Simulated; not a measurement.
Am V, configuration [Rn] 5f5. All-electron calculation, scalar-relativistic Kohn-Sham, PBEsol, spin-polarised, spherical densities, point nucleus; open shells are filled with parallel spins first (spin-orbit coupling, left out, can overturn this in heavy ions). Program: a radial shooting solver on a logarithmic mesh with Libxc functionals.

Unscreened Slater integrals over Kohn-Sham orbitals (eV). They are taken over the spin-up orbitals. Empty in this configuration: 6d.

F0(5f,5f): 20.959
F2(5f,5f): 10.533
F4(5f,5f): 6.9014
F6(5f,5f): 5.0731
F0(5f,6p): 16.940
F2(5f,6p): 7.6603
G2(5f,6p): 4.9969
G4(5f,6p): 3.7341
F0(5f,6s): 19.209
G3(5f,6s): 6.1288
F0(5f,5d): 24.251
F2(5f,5d): 11.629
F4(5f,5d): 7.5203
G1(5f,5d): 13.861
G3(5f,5d): 8.5813
G5(5f,5d): 6.1303
F0(5f,6d): 13.369
F2(5f,6d): 4.7913
F4(5f,6d): 2.6247
G1(5f,6d): 2.5588
G3(5f,6d): 2.0411
G5(5f,6d): 1.5767
F0(6p,6p): 15.087
F2(6p,6p): 8.3084
F0(6p,6s): 16.349
G1(6p,6s): 10.239
F0(6p,5d): 18.291
F2(6p,5d): 6.2450
G1(6p,5d): 1.8308
G3(6p,5d): 1.7659
F0(6p,6d): 12.538
F2(6p,6d): 6.2702
G1(6p,6d): 6.9640
G3(6p,6d): 4.4298
F0(6s,6s): 18.185
F0(6s,5d): 21.325
G2(6s,5d): 3.7276
F0(6s,6d): 13.114
G2(6s,6d): 3.5837
F0(5d,5d): 29.787
F2(5d,5d): 15.790
F4(5d,5d): 10.772
F0(5d,6d): 14.006
F2(5d,6d): 3.4382
F4(5d,6d): 1.5297
G0(5d,6d): 0.63708
G2(5d,6d): 0.83680
G4(5d,6d): 0.72196
F0(6d,6d): 11.110
F2(6d,6d): 6.0612
F4(6d,6d): 4.1186

Derived for the open shells (J is the average intra-shell exchange parameter used in DFT+U). 5f: F4/F2 = 0.655, F6/F2 = 0.482, J = (286 F2 + 195 F4 + 250 F6)/6435 = 0.8744 eV.

The run behind this took 0.52 s (wall time) on one thread (processor not recorded).
